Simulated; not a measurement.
The numbers below are computed, except where a source is named.
Species: Sn I. Configuration: [Kr] 4d9 5s2 5p2 6p1 (not the ground configuration). Code: a radial shooting solver on a logarithmic mesh with Libxc functionals. Model: scalar-relativistic Kohn-Sham, PBE, spin-polarised, spherical densities, finite nucleus; open shells are filled with parallel spins first (spin-orbit coupling, left out, can overturn this in heavy ions); Fermi nuclear charge, rms radius 4.6519 fm.

Normalised radial functions P(r) = r R(r), r in bohr:

r	5s up	6p up
0.001178	0.0223	0.0001
0.001393	0.0258	0.0001
0.001635	0.0296	0.0002
0.001918	0.0338	0.0002
0.002251	0.0385	0.0003
0.002663	0.0440	0.0004
0.003125	0.0498	0.0006
0.003668	0.0561	0.0008
0.004339	0.0632	0.0010
0.005091	0.0703	0.0014
0.005975	0.0776	0.0018
0.007011	0.0847	0.0024
0.008294	0.0917	0.0032
0.009733	0.0974	0.0042
0.01142	0.1014	0.0054
0.01351	0.1031	0.0071
0.01586	0.1012	0.0090
0.01861	0.0948	0.0115
0.02184	0.0828	0.0143
0.02583	0.0633	0.0179
0.03031	0.0374	0.0216
0.03557	0.0045	0.0256
0.04208	-0.0362	0.0296
0.04938	-0.0781	0.0329
0.05795	-0.1184	0.0349
0.068	-0.1508	0.0348
0.08044	-0.1680	0.0316
0.0944	-0.1602	0.0246
0.1108	-0.1233	0.0135
0.131	-0.0523	-0.0022
0.1538	0.0386	-0.0193
0.1805	0.1359	-0.0360
0.2118	0.2158	-0.0483
0.2505	0.2517	-0.0523
0.294	0.2186	-0.0442
0.345	0.1145	-0.0238
0.4081	-0.0517	0.0080
0.4789	-0.2219	0.0416
0.562	-0.3493	0.0693
0.6595	-0.3851	0.0822
0.7802	-0.2952	0.0730
0.9156	-0.0987	0.0417
1.074	0.1617	-0.0062
1.271	0.4377	-0.0638
1.492	0.6442	-0.1135
1.75	0.7587	-0.1473
2.054	0.7703	-0.1567
2.43	0.6843	-0.1340
2.851	0.5399	-0.0807
3.346	0.3756	-0.0024
3.958	0.2228	0.0951
4.645	0.1173	0.1894
5.451	0.0524	0.2738
6.397	0.0201	0.3496
7.567	0.0061	0.3946
8.88	0.0016	0.3851
10.42	0.0003	0.3179
12.33	0.0000	0.2233
14.47	0.0000	0.1401
16.98	0.0000	0.0756
19.92	0.0000	0.0338
23.57	0.0000	0.0116
27.65	0.0000	0.0033

5s up: eigenvalue -17.376 eV, 4 radial nodes at r = 0.0363, 0.144, 0.389, 0.975 bohr, <r> = 2.21 bohr, 90 % of the charge inside 3.22 bohr. 6p up: eigenvalue -1.306 eV, 4 radial nodes at r = 0.128, 0.392, 1.05, 3.36 bohr, <r> = 8.77 bohr, 90 % of the charge inside 12.5 bohr.

Cost: the calculation behind this needed 0.38 s of wall time on one thread (processor not recorded).
